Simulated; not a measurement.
One start relaxed at several levels (unnamed code in def2-TZVP with def2 ECPs; correlated levels with the program's default frozen cores; PBE unrestricted, r2SCAN unrestricted, B3LYP (VWN5) unrestricted, PBE0 unrestricted, CCSD(T) unrestricted): [BaCl]+, multiplicity 1.

```xyz
2

Ba    -0.7649    -0.7669    -0.7249
Cl     0.7649     0.7669     0.7249
```
Charge +1, spin multiplicity 1.

CCSD(T) started from a stationary point reached with PBE0/def2-TZVP with def2 ECPs. Bonds are judged by distance (1.2 times the sum of covalent radii, 1.32 for bridging hydrogen, 1.5 where pieces are held stiffly; atoms across a flat four-ring of two O, N, S or halogen bridges, and doubly bridged s-block atoms, are not joined).

```tsv
level	first stationary point	lowering from it (kcal/mol)	final structure	point group	Ba–Cl bonds (Å)	lowest mode (cm⁻¹)	rough cost (core-s, shared machine)
PBE	minimum	0.0	same bonds	C∞v	2.578	330	40
r2SCAN	minimum	0.0	same bonds	C∞v	2.590	332	70
B3LYP (VWN5)	minimum	0.0	same bonds	C∞v	2.598	327	60
PBE0	minimum	0.0	same bonds	C∞v	2.572	336	60
CCSD(T)	minimum	0.0	same bonds	C∞v	2.603	328	900 (from a pre-relaxed start)
```

No other multiplicity that converged ends lower. Spin–orbit coupling is left out, which matters for heavy atoms.
PBE, r2SCAN, B3LYP (VWN5), PBE0: At the end point <S²> = 0.00.
CCSD(T): At the end point <S²> of the reference = 0.00.
CCSD(T): Frozen orbitals beyond the core potentials: 5.
